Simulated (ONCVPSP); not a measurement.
**Building the ONCV potential for niobium (PBE, scalar-relativistic).**

| Property | Result |
| --- | --- |
| Element | niobium |
| Generator | ONCVPSP 4.0.1 |
| Type | optimised norm-conserving Vanderbilt (ONCV) |
| Functional | PBE |
| Relativity | scalar-relativistic |
| Frozen core | [Kr] |
| Valence charge | 5 |
| Reference configuration | 4d4 5s1 |
| Partial waves | 5s: rc 2.60 bohr, ncon 4, nbas 7, qcut 2.8 1/bohr, 2 projectors, debl 2.4 Ha; p scattering state at 0.41 Ha: rc 2.05 bohr, ncon 3, nbas 6, qcut 4.5 1/bohr, 2 projectors, debl 3 Ha; 4d: rc 2.40 bohr, ncon 3, nbas 8, qcut 6.3 1/bohr, 2 projectors, debl 1.7 Ha |
| Local potential | polynomial inside 1.30 bohr (lpopt 4, dvloc0 0 Ha) |
| Core correction | polynomial model core, fcfact 0.55 |

All-electron outer shells of the reference configuration (PBE, scalar-relativistic, ld1.x):

```json
{"shell": "4p", "level (eV)": "-34.52", "outermost node (bohr)": "0.54", "outermost maximum (bohr)": "1.12"}
{"shell": "5s", "level (eV)": "-3.98", "outermost node (bohr)": "1.41", "outermost maximum (bohr)": "3.08"}
{"shell": "4d", "level (eV)": "-3.04", "outermost node (bohr)": "0.55", "outermost maximum (bohr)": "1.49"}
```

(1) Does the generator finish with these settings?

Results:

(1) No. ONCVPSP 4.0.1 stopped with "ERROR pspot: first pseudo wave function has node, program will stop": the optimised pseudo-wave of the first projector has a node, so the radial equation cannot be inverted for a potential. It happened in the p channel.

The ONCVPSP run behind this lasted 0.85 s of wall time on one thread (processor not recorded).
